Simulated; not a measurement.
Nb I, configuration [Kr] 4d4 5s1. Calculated with a radial shooting solver on a logarithmic mesh with Libxc functionals: Dirac Kohn-Sham, PBE, spin-unpolarised, spherical densities, point nucleus; open shells are shared between the two j in proportion to 2j + 1.

Radial electron density D(r) = 4 pi r^2 rho(r):

r (bohr)  D(r) (e/bohr)
0.001221          1.102
0.00141           1.428
0.001641          1.872
0.001895          2.413
0.002189          3.101
0.002548          4.024
0.002943          5.127
0.003399          6.501
0.003925          8.195
0.004569          10.39
0.005277          12.90
0.006094          15.88
0.007095          19.56
0.008194          23.54
0.009463          27.93
0.01102           32.90
0.01272           37.71
0.01469           42.34
0.01697           46.45
0.01975           49.80
0.02281           51.67
0.02635           52.06
0.03067           50.88
0.03542           48.64
0.04091           46.08
0.04763           44.14
0.055             44.11
0.06352           46.48
0.07336           51.12
0.0854            57.18
0.09863           61.93
0.1139            63.55
0.1326            60.53
0.1531            53.84
0.1769            45.97
0.2059            40.09
0.2378            39.17
0.2746            42.38
0.3171            46.57
0.3692            47.68
0.4264            43.22
0.4924            34.27
0.5733            23.51
0.6621            15.59
0.7646            11.45
0.8901            10.36
1.028             10.43
1.187             9.937
1.371             8.423
1.596             6.216
1.843             4.252
2.129             2.800
2.478             1.837
2.862             1.289
3.306            0.9212
3.848            0.6239
4.444            0.3979
5.133            0.2280
5.928            0.1152
6.901           0.04801
7.969           0.01758
9.204          0.005261
10.71          0.001149
12.37         0.0002097

D(r) has 4 maxima, at r = 0.0255, 0.112, 0.355, 1.02 bohr, and minima at 0.0516, 0.227, 0.904 bohr, inside which lie 2.07, 11.07, 29.42 electrons.

Run time: the run behind this took 0.13 s of wall time on one thread (processor not recorded).
